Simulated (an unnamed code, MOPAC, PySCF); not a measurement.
Constitutional and geometric isomers with formula C2H7NO. All species are isolated molecules in the gas phase. One relaxed conformer stands for each flexible species; it need not be the lowest. Strings in code marks are SMILES.

Quantity: vertical ionisation energy (energy after one electron is removed minus that of the parent at the parent's geometry), in eV.

Level 1: frozen-core MP2/cc-pVTZ // B3LYP-D3(BJ)/def2-TZVP (unnamed code)
Level 2: PBE/6-31G* // B3LYP-D3(BJ)/def2-TZVP (PySCF)
Level 3: minus the HOMO energy of HF/STO-3G // B3LYP-D3(BJ)/def2-TZVP (PySCF)
Level 4: minus the HOMO energy of PM6 // B3LYP-D3(BJ)/def2-TZVP (MOPAC)

```json
[
 {"species": "`CNCO` (C–N–C–O torsion 171°, N–C–O–H torsion -49°)", "level 2": "8.63", "level 3": "8.52", "level 4": "9.40"}
]
```

**Question.** What does level 1 give for each?

**Answer.** 
- `CNCO` (C–N–C–O torsion 171°, N–C–O–H torsion -49°): 9.45
